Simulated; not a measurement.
Isolated molecules relaxed with PBE0-D4/def2-TZVP; ΔE leaves out vibrations. CCSD(T)/CBS is the MP2 limit (def2-TZVPP, def2-QZVPP) plus CCSD(T) − MP2 in def2-TZVPP, frozen cores. This one scheme is used for every species. Functionals use def2-TZVPP. Each species was taken in one conformer, which may not be the lowest.

Reaction (silylene loss): `CN([SiH3])[SiH2]F` → `CN[SiH2]F` + `[SiH2]`

`CN([SiH3])[SiH2]F`:

```xyz
13

C    -1.414   -0.389    0.384
N    -0.078    0.032   -0.042
Si    0.730    1.159    0.999
Si    0.636   -0.727   -1.392
F     1.220   -2.180   -1.049
H    -1.376   -1.065    1.245
H    -2.024    0.478    0.659
H    -1.932   -0.907   -0.427
H    -0.083    2.400    1.118
H     2.059    1.462    0.416
H     0.896    0.600    2.370
H     1.773    0.093   -1.861
H    -0.405   -0.956   -2.421
```

`CN[SiH2]F`:

Z-matrix (Å, degrees):
```
C
N 1 1.449
H 1 1.096 2 112.9
H 1 1.094 2 111.2 3 122.0
H 1 1.092 2 109.4 3 -119.7
Si 2 1.693 1 125.5 3 98.3
H 2 1.007 1 113.9 3 -65.7
F 6 1.606 2 114.8 1 -76.1
H 6 1.481 2 108.5 1 41.1
H 6 1.480 2 108.0 1 165.7
```

`[SiH2]`:

```xyz
3

Si    0.149    0.478    0.506
H    -0.878   -0.641    0.363
H     0.729    0.163   -0.869
```

```csv
level,ΔE (kJ/mol)
CAM-B3LYP-D4,288.4
ωB97M-V,280.7
```

(1) What does CCSD(T)/CBS give? (Estimate.)

Largest T1 diagnostic among the species: 0.014.

Results:

(1) The calculation gave: +286.9 kJ/mol. The listed levels differ from it by 1.5, -6.2 kJ/mol.

From PBE to PBE0 (25 % exact exchange), in def2-TZVPP and without D4, ΔE moves by +11.7 kJ/mol. In def2-TZVPP, CCSD(T) changes the Hartree–Fock value by +14.1 kJ/mol (the triples alone add +5.0 kJ/mol) and MP2 changes it by +36.6 kJ/mol.

CCSD(T)/CBS has its own doubt, a few kJ/mol and more with outer-core shells, so smaller differences from it don't rank the levels.

Wall-clock times of runs on species here (3 to 13 atoms): CCSD(T)/def2-QZVPP single point, 2.1 s on 2 threads; B3LYP-D4/def2-TZVPP single point (3 runs), 0.3 to 7 s each on 2 to 4 threads; wB97M-V/def2-TZVPP single point (3 runs), 0.85 to 15 s each on 2 to 4 threads; PBE0-D4/def2-TZVP vibrational analysis (3 runs), 0.9 s to 3.2 min each on 2 to 4 threads. They ran on AMD EPYC 7R13 or Arm Neoverse V2 (where recorded). Some hosts were shared, and the program was a development build.
